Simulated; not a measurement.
Program: an electronic-structure code.

The input (input.yaml):

```yaml
crystal:
  periodic: [false, false, false]
  atoms:
    - { symbol: Al, position_ang: [0.039676, -0.258947, -0.010502] }
    - { symbol: F, position_ang: [0.06988, -0.916124, 1.522275] }
    - { symbol: O, position_ang: [1.466187, -0.089496, -0.908904] }
    - { symbol: H, position_ang: [2.340478, -0.274721, -0.562826] }
    - { symbol: O, position_ang: [-1.431917, 0.028765, -0.790036] }
    - { symbol: H, position_ang: [-2.291506, -0.178717, -0.422479] }
    - { symbol: P, position_ang: [-0.01704, 2.769078, 1.060164] }
    - { symbol: H, position_ang: [1.176065, 2.783951, 1.846637] }
    - { symbol: H, position_ang: [0.652743, 2.141385, -0.042406] }
    - { symbol: H, position_ang: [-0.439069, 1.527225, 1.640478] }
basis:
  gaussian: { orbitals: def2-SVP }
hamiltonian:
  xc: pbe0
neb:
  order_check: false
  images: 6
  f_tol: 0.05
  max_iterations: 8
  climbing: false
  final_atoms:
    - { symbol: Al, position_ang: [0.039676, -0.258947, -0.010502] }
    - { symbol: F, position_ang: [0.06988, -0.916124, 1.522275] }
    - { symbol: O, position_ang: [1.466187, -0.089496, -0.908904] }
    - { symbol: H, position_ang: [2.340478, -0.274721, -0.562826] }
    - { symbol: O, position_ang: [-1.431917, 0.028765, -0.790036] }
    - { symbol: H, position_ang: [-2.291506, -0.178717, -0.422479] }
    - { symbol: P, position_ang: [-0.01704, 2.769078, 1.060164] }
    - { symbol: H, position_ang: [1.176065, 2.783951, 1.846637] }
    - { symbol: H, position_ang: [0.652743, 2.141385, -0.042406] }
    - { symbol: H, position_ang: [-0.439069, 1.527225, 1.640478] }
  initial_path: idpp
```

Run as:

```bash
$ dft run input.yaml --threads 2 --pin off --max-ram 3072MiB --backend cpu --events-out ev --progress --plain --runs-dir out
```

Problem. What does the program answer?

Solution. The input was rejected before any iteration.

```
Error: invalid value for `neb.final_atoms`: is identical to crystal.atoms — the two endpoints must differ for a path to exist
```

The PBE0/def2-SVP path search behind this (10 atoms in its input) lasted 0.03 s of wall time on 2 threads of Arm Neoverse V1. The host was shared, so the time is rough. The program was a development build.
